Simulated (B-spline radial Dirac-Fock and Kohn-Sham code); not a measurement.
Compton profile of Bk

System: the free berkelium atom, configuration [Rn] 5f8 7s2 7p1 (an excited configuration).

Input file task.json (cfg lists n, l and occupation; rrms is the nuclear radius in fm):

```json
{"items": [{
  "Z": 97,
  "q": 0,
  "cfg": [[1, 0, 2], [2, 0, 2], [2, 1, 6], [3, 0, 2], [3, 1, 6], [3, 2, 10], [4, 0, 2], [4, 1, 6], [4, 2, 10], [4, 3, 14], [5, 0, 2], [5, 1, 6], [5, 2, 10], [5, 3, 8], [6, 0, 2], [6, 1, 6], [7, 0, 2], [7, 1, 1]],
  "A": 247,
  "rrms": 5.8153,
  "do": ["scatter"],
  "s": [0.0, 0.04, 0.05, 0.06, 0.07, 0.08, 0.1, 0.13, 0.16, 0.19, 0.24, 0.3, 0.37, 0.45, 0.55, 0.68, 0.84, 1.04, 1.28, 1.58, 1.95, 2.4, 2.96],
  "pz": [0, 0.1, 0.2, 0.3, 0.4, 0.5, 0.6, 0.8, 1.0, 1.2, 1.4, 1.6, 1.8, 2.0, 2.5, 3.0, 4.0, 5.0, 7.0, 10.0, 15.0, 20.0, 30.0, 40.0, 60.0, 100.0],
  "hv_scatter": [1000, 2000, 5000, 30000, 50000, 200000, 500000, 1000000]
}]}
```

Run with: `python xray_run.py task.json out`

Level of theory: the impulse approximation on relativistic Hartree-Fock (Dirac-Fock) wave functions, averaged over the configuration; a radial finite-basis atomic code. pz is in atomic units of momentum; subshell profiles are per electron, for a selection of subshells; open shells are spread over both j values by their weights.

```
 pz   J total   J 3s1/2   J 4p1/2   J 5f7/2   J 7p3/2
  0     14.31    0.0539    0.0660     0.157      1.45
0.1     13.92    0.0539    0.0660     0.157      1.42
0.2     12.86    0.0539    0.0660     0.157      1.21
0.3     11.54    0.0539    0.0660     0.157     0.785
0.4     10.44    0.0538    0.0660     0.157     0.399
0.5     9.718    0.0537    0.0660     0.157     0.168
0.6     9.266    0.0536    0.0660     0.157    0.0664
0.8     8.639    0.0534    0.0659     0.156    0.0235
  1     8.018    0.0532    0.0659     0.155    0.0224
1.2     7.395    0.0528    0.0658     0.152    0.0183
1.4     6.844    0.0524    0.0657     0.147    0.0122
1.6     6.393    0.0520    0.0656     0.140   0.00715
1.8     6.026    0.0515    0.0654     0.132   0.00392
  2     5.715    0.0509    0.0651     0.123   0.00219
2.5     5.026    0.0493    0.0639    0.0969   0.00109
  3     4.351    0.0474    0.0620    0.0718   0.00106
  4     3.195    0.0430    0.0558    0.0344  0.000578
  5     2.496    0.0379    0.0469    0.0145  0.000193
  7     1.829    0.0272    0.0265   0.00265  0.000103
 10     1.170    0.0142   0.00819   0.00168  3.80e-05
 15    0.5855   0.00501   0.00472  0.000909  1.11e-05
 20    0.3371   0.00412   0.00318  0.000298  6.44e-06
 30    0.1376   0.00272  0.000461  2.80e-05    < 1e-6
 40   0.06700  0.000863  0.000268  3.22e-06    < 1e-6
 60   0.02227  0.000133  0.000168    < 1e-6    < 1e-6
100  0.005451  9.35e-05  2.79e-05    < 1e-6    < 1e-6
```

J(0) = 14.31. The 7s1/2 subshell gives the largest part, 23 %.

Mean momentum ⟨p⟩ by subshell (a.u.): 1s1/2 124, 2s1/2 43.9, 2p1/2 56.7, 2p3/2 44.0, 3s1/2 21.5, 3p1/2 25.6, 3p3/2 21.8, 3d3/2 26.2, 3d5/2 25.1, 4s1/2 11.6, 4p1/2 13.0, 4p3/2 11.5, 4d3/2 13.0, 4d5/2 12.5, 4f5/2 13.8, 4f7/2 13.6, 5s1/2 5.90, 5p1/2 6.36, 5p3/2 5.62, 5d3/2 5.75, 5d5/2 5.53, 5f5/2 4.49, 5f7/2 4.37, 6s1/2 2.51, 6p1/2 2.54, 6p3/2 2.10, 7s1/2 0.680, 7p1/2 0.588, 7p3/2 0.509.

Values without a named source are computed, but for edge energies of neutral atoms, which are taken from tables.
